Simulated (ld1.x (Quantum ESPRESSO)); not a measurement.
Pseudopotential generation for uranium (U): ultrasoft, LDA (PZ), fully relativistic.

ld1.x (Quantum ESPRESSO) 7.5 input, shortened:

```
&input
   title='U', zed=92., rel=2, dft='PZ', iswitch=3,
   config='[Rn] 5f3 6d1 7s1 7p0', rel_dist='average'
 /
 &inputp
   pseudotype=3, tm=.true., lloc=-2, rcloc=1.00,
   nlcc=.true., rcore=0.60,
   which_augfun='PSQ', rmatch_augfun=0.60
 /
8
6S  1  0   2.00   0.00  2.00  2.20  0.0
7S  2  0   1.00   0.00  2.00  2.20  0.0
6P  2  1   6.00   0.00  0.60  0.75  0.0
7P  3  1   0.00   0.00  0.60  0.75  0.0
6D  3  2   1.00   0.00  3.40  4.50  0.0
6D  3  2   0.00   2.60  3.40  4.50  0.0
5F  4  3   3.00   0.00  1.05  1.20  0.0
5F  4  3   0.00   0.40  1.05  1.20  0.0
 &test
   configts(1)='5f3 6s2 6p6 6d1 7s1 7p0'
 /
```

Open shells are filled in proportion to 2j + 1 (rel_dist='average').

Task: Does this generation succeed?

Result: No. ld1.x (Quantum ESPRESSO) 7.5 stopped with "chargeps: negative rho": the pseudo-density turned negative during the self-consistent test, most likely because a state had been found with a wrong node count and its wave set to zero before. The 6p radius of 0.75 bohr lies inside the outermost node of the all-electron wave at 0.89 bohr. Before that it printed "Warning: n=2, l=1 expected 0 nodes, found 1".

Run time: the calculation behind this lasted 1.5 s of wall time on one thread (processor not recorded).
